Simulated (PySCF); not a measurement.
A PySCF script (with the pyscf-properties extension) for the NMR shieldings of `InChI=1S/C6H9GeNO/c1-6(4-8)3-2-5(9)7-6/h2-3,7H2,1H3/t6-/m0/s1`, on a GFN2-xTB geometry:

```python
import basis_set_exchange as bse
import numpy as np
from pyscf import gto, dft
from pyscf.prop import nmr

atoms = """
C    -1.992065   -0.218659    0.754849
C    -0.701086   -0.207246   -0.061139
C    -0.976535   -0.595188   -1.414208
N    -1.170161   -0.914251   -2.497007
C    -0.024223    1.178111   -0.055410
C     1.383550    1.077518   -0.639300
C     2.144274   -0.026820    0.045590
O     3.330162   -0.063588    0.206576
Ge    0.781315   -1.410088    0.617336
H    -1.775077    0.014684    1.796557
H    -2.696964    0.519523    0.371804
H    -2.461725   -1.199658    0.710439
H     0.035681    1.529261    0.979644
H    -0.619176    1.899898   -0.620454
H     1.927850    2.020871   -0.574041
H     1.320906    0.792888   -1.695862
H     0.641848   -1.630945    2.103860
H     0.842668   -2.759994   -0.040891
"""
names = dict.fromkeys(["C", "N", "O", "Ge", "H"], "pcSseg-1")
basis = {el: gto.basis.parse(bse.get_basis(n, elements=[el], fmt="nwchem")) for el, n in names.items()}
mol = gto.M(atom=atoms, basis=basis, charge=0, verbose=0)
mf = dft.RKS(mol, xc="PBE0")
mf.grids.level = 2
mf.grids.alignment = dft.numint.BLKSIZE   # the property module wants whole blocks of grid points
mf.conv_tol = 1e-9
mf.kernel()

calc = nmr.RKS(mf)   # GIAO
C = mf.mo_coeff
Co = C[:, mf.mo_occ > 0]
resp = mf.gen_response(singlet=True, hermi=2)
def vind(x):   # induced exchange potential for any number of trial vectors
    d = np.einsum("pi,xij,qj->xpq", C, 2 * x.reshape(-1, C.shape[1], Co.shape[1]), Co, optimize=True)
    return np.einsum("xpq,pi,qj->xij", resp(d - d.transpose(0, 2, 1)), C, Co, optimize=True).ravel()
mo1, _ = nmr.rhf.solve_mo1(calc, with_cphf=vind)
sigma = calc.kernel(mo1)
for i, s in enumerate(sigma):   # ppm
    w = np.linalg.eigvalsh((s + s.T) / 2)
    print("%2d %-2s iso %8.1f  s11 %8.1f  s22 %8.1f  s33 %8.1f" % (i, mol.atom_pure_symbol(i), w.mean(), *w))
```

Problem. What does it print?

Solution. 
```
 0 C  iso    161.2  s11    146.5  s22    152.1  s33    185.0
 1 C  iso    163.4  s11    157.1  s22    161.9  s33    171.1
 2 C  iso     57.4  s11    -65.4  s22    -58.3  s33    296.0
 3 N  iso    -30.3  s11   -201.5  s22   -167.6  s33    278.2
 4 C  iso    149.0  s11    132.2  s22    142.7  s33    172.1
 5 C  iso    135.7  s11    112.9  s22    124.9  s33    169.4
 6 C  iso    -52.9  s11   -113.4  s22   -105.0  s33     59.6
 7 O  iso   -493.6  s11  -1334.8  s22   -471.8  s33    325.8
 8 Ge iso   1516.4  s11   1341.1  s22   1495.2  s33   1713.0
 9 H  iso     30.3  s11     25.7  s22     28.3  s33     36.9
10 H  iso     29.9  s11     25.6  s22     27.4  s33     36.6
11 H  iso     29.6  s11     25.1  s22     27.5  s33     36.4
12 H  iso     30.0  s11     25.5  s22     28.5  s33     36.0
13 H  iso     29.3  s11     25.1  s22     27.7  s33     35.1
14 H  iso     29.2  s11     25.1  s22     27.7  s33     34.9
15 H  iso     28.9  s11     25.0  s22     27.8  s33     33.8
16 H  iso     27.5  s11     21.0  s22     22.8  s33     38.7
17 H  iso     27.2  s11     20.8  s22     22.6  s33     38.3
```

These numbers come from an equivalent density-fitted implementation of the same equations, which agrees with the script to about 0.01 ppm for H and up to a few tenths of a ppm for heavy atoms, so last digits may differ.

Relativistic effects, spin–orbit coupling among them, are left out; they matter for Ge and for the light atoms bonded to it.

Size and cost of the density-fitted run: 222 basis functions, 91 s wall time on 1 thread of an Arm Neoverse N1, shared host; peak memory 0.98 GiB.
